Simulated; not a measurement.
Harmonic frequencies (cm⁻¹) at PBE0-D4/def2-TZVP from the program: 129, 154, 156, 167, 184, 224, 383, 593, 628, 662, 703, 715, 791, 857, 881, 908, 1272, 1278, 1441, 1443, 1449, 1456, 2201, 2443, 3046, 3050, 3129, 3133, 3142, 3143.

Each molecule was computed in one conformer, which needn't be the lowest.

Which molecule is it?
A. `CC([SiH3])[SeH]`
B. `C[SiH](C)[SeH]`
C. `C[Se]C[SiH3]`
D. `C[SiH2][Se]C`

B.

Wall-clock times of runs on species here: PBE0-D4/def2-TZVP vibrational analysis (4 runs), 2.3 to 3.2 min each. They ran on 4 threads of Arm Neoverse V2 or Intel Xeon at 2.8 GHz (where recorded). Some shared hosts; development build.
